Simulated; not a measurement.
Isolated molecules relaxed with PBE0-D4/def2-TZVP; ΔE leaves out vibrations. CBS: MP2 limit from def2 TZ/QZ plus the TZ coupled-cluster correction, frozen cores. This one scheme is used for every species. Functionals use def2-TZVPP. B3LYP here is the variant with VWN-RPA as its local correlation; programs differ in this. For Ge outer-core shells are correlated without core-valence functions, which leaves a few kJ/mol of doubt a bond. Scalar relativity is left out up to krypton. One conformer a species, not always the lowest.

`N=C([SiH3])S` + `[OH][GeH]` → `[SiH3][O][GeH]` + `N=CS`  (ligand exchange at the Si–C bond)

**Question.** Is it downhill or uphill in electronic energy at CCSD(T)/CBS, and by how much? (Estimate.)

**Answer.** The program gave: Downhill: ΔE = -99.3 kJ/mol.

**Question.** What do these levels give: B3LYP-D4, ωB97X-V, ωB97M-V, B2PLYP, PBE, r2SCAN, PBE0, B3LYP, HF/def2-TZVPP, CCSD/def2-TZVPP, MP2/def2-QZVPP, CCSD/CBS(def2)? (Estimate.)

**Answer.** Computed: B3LYP-D4 -101.4, ωB97X-V -102.3, ωB97M-V -101.5, B2PLYP -105.0, PBE -85.8, r2SCAN -96.5, PBE0 -95.1, B3LYP -104.9, HF/def2-TZVPP -129.5, CCSD/def2-TZVPP -106.2, MP2/def2-QZVPP -102.3, CCSD/CBS(def2) -104.5 kJ/mol.

Largest T1 diagnostic among the species: 0.016.

The D4 term adds +3.4 kJ/mol with B3LYP and +1.9 kJ/mol with PBE0; it sums over pairs of atoms, weighted by their polarisabilities, and B3LYP, whose exchange is more repulsive, gets the larger term. From PBE to PBE0 (25 % exact exchange), in def2-TZVPP and without D4, ΔE moves by −9.3 kJ/mol.

Wall times of runs on species here (4 to 9 atoms): PBE0-D4/def2-TZVPP single point (4 runs), 1.1 to 3.2 s each; PBE0-D4/def2-TZVP vibrational analysis (3 runs), 14 s to 2.1 min each. They ran on 2 threads of AMD EPYC 7B13 or AMD EPYC 7R13 (where recorded). Some hosts were shared with other jobs. The program was a development build.
